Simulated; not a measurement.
A made-up structure of C2H2AlO, doublet:

```json
{"atom": "C1", "x (Å)": "2.1010", "y (Å)": "-0.2106", "z (Å)": "0.5664"}
{"atom": "C2", "x (Å)": "0.8415", "y (Å)": "0.0536", "z (Å)": "0.1750"}
{"atom": "O3", "x (Å)": "-0.4905", "y (Å)": "0.3607", "z (Å)": "-0.2493"}
{"atom": "Al4", "x (Å)": "-2.2409", "y (Å)": "-0.4551", "z (Å)": "-0.3487"}
{"atom": "H5", "x (Å)": "3.2174", "y (Å)": "-0.4352", "z (Å)": "0.9097"}
{"atom": "H6", "x (Å)": "-3.4286", "y (Å)": "0.6866", "z (Å)": "-1.0532"}
```

It is relaxed with PBE-D4/def2-SVP and then PBE0-D4/def2-TZVP. Atoms count as bonded within 1.22 times the sum of their covalent radii (H–H: 0.88 Å). The end point is not checked to be a true minimum.

(1) Does its bonding change? (Judge from chemistry; the calculation decides.)

## Answers

(1) Computed: No: no bond forms or breaks.

Where it ends: The first stage lowers the energy by 1.57 eV in 7 steps. It ends as C₂H₂AlO ([CH][C][O][AlH]):
C1  (1.876, -0.188, 0.506)
C2  (0.751, 0.048, 0.156)
O3  (-0.438, 0.322, -0.223)
Al4  (-2.001, -0.407, -0.311)
H5  (2.872, -0.388, 0.812)
H6  (-3.060, 0.613, -0.940)
(Å)

Labels in which every atom is bracketed show which atoms are joined, not bond orders.

For scale, one of the runs: PBE0-D4/def2-TZVP relaxation, 142 basis functions, launched by `dft run in.yaml --threads 2 --pin off --events-out ev --progress --plain --max-ram 4352MiB`. The run took about 30 s on 2 CPU threads of an Intel Xeon Platinum 8375C (shared host).
